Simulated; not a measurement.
These are the eigenvalues of the occupied orbitals of an atom or ion with whole-number occupations (eV). Method: Dirac Kohn-Sham, SOGGA, spin-unpolarised, spherical densities, point nucleus; computed with a radial shooting solver on a logarithmic mesh with Libxc functionals.

1s1/2: -98464.94
2s1/2: -17946.88
2p1/2: -17265.68
2p3/2: -14515.38
3s1/2: -4432.013
3p1/2: -4123.842
3p3/2: -3501.777
3d3/2: -3002.975
3d5/2: -2872.757
4s1/2: -1087.807
4p1/2: -952.1706
4p3/2: -795.6792
4d3/2: -576.6155
4d5/2: -547.4646
4f5/2: -261.3885
4f7/2: -254.3377
5s1/2: -241.5304
5p1/2: -192.1879
5p3/2: -158.9739
5d3/2: -87.7554
5d5/2: -83.1105
6s1/2: -55.3664
6p1/2: -41.9540
6p3/2: -36.5359
6d3/2: -20.5325
6d5/2: -19.9753

Which element is it, and in what charge state? The configuration may be excited. Open shells, if any, are shared by 2j + 1.

Answer. Z = 86, radon, charge +3: Rn3+ in [Xe] 4f14 5d9 6s2 6p3 6d1. The list shows which subshells hold electrons but not how many an open one holds; the 1s level, -3618.5 hartree, gives Z - s = 85.1 by -(Z - s)^2/2, which with screening and relativity narrows Z to a few neighbours, and the depths of the outer levels then fix element, charge and occupations together.

Timing: the run behind this took 0.21 s of wall time on one thread (processor not recorded).
